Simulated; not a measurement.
Results of a calculation; reference values are marked as such.
Spin polarisation of the 5f2 shell in Pa2+. Start: [Rn] 5f(up 1, down 1) 6d(up 0.5, down 0.5); electrons of 5f are moved from spin down to spin up, other shells keep equal spins. Level of theory: non-relativistic Kohn-Sham, LDA (Slater exchange, Perdew-Wang correlation), spin-polarised, spherical densities, point nucleus (a radial shooting solver on a logarithmic mesh with Libxc functionals).

moment (Bohr magnetons),E - E(0) (eV),e(5f up) (eV),e(5f down) (eV),6d down minus up (eV),6p down minus up (eV),6s down minus up (eV)
0,0.000,-20.571,-20.571,0.000,0.000,0.000
0.5,-0.034,-20.702,-20.433,0.085,0.177,0.217
1,-0.134,-20.828,-20.290,0.171,0.355,0.434
1.5,-0.303,-20.947,-20.140,0.256,0.533,0.651
2,-0.538,-21.061,-19.984,0.342,0.711,0.869

At moment 2 the spin-polarisation energy is -0.538 eV and the 5f exchange splitting 1.077 eV, that is 0.538 eV per Bohr magneton; E = -I m^2/4 would give I = 0.538 eV.

Time and hardware: 5 timed runs behind this took 0.29 to 0.3 s of wall time each (median 0.29 s), on one thread (processor not recorded).
